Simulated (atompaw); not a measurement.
## PBE PAW (atompaw) dataset for Ga, scalar-relativistic all-electron reference.

gallium (Ga), PAW, made with atompaw 4.2.0.5 (PBE, scalar-relativistic). Core [Ar] 3d10, reference 4s2 4p1. Waves: 4s (bound); 4s channel at 2.2 Ry; 4p (bound); 4p channel at 0.95 Ry. Local part: troulliermartins scheme with l = 2 at 1 Ry, radius 1.30 bohr. Core correction: smooth core density matched at 1.00 bohr. Augmentation charge: sinc compensation charge, radius 1.40 bohr; PAW radius 1.85 bohr; waves and projectors: bloechl.

All-electron outer shells of the reference configuration (PBE, scalar-relativistic, ld1.x):

| shell | level (eV) | outermost node (bohr) | outermost maximum (bohr) |
| --- | --- | --- | --- |
| 3p | -98.86 | 0.24 | 0.56 |
| 3d | -19.15 | – | 0.53 |
| 4s | -8.95 | 0.81 | 1.90 |
| 4p | -2.58 | 0.87 | 2.53 |

**Question.** Does this generation succeed?

**Answer.** No. atompaw 4.2.0.5 stopped with "atompaw: terminating projector 1081": the iteration for the Blöchl projector did not settle.

Time and hardware: the atompaw run behind this lasted 5 s of wall time on one thread (processor not recorded).
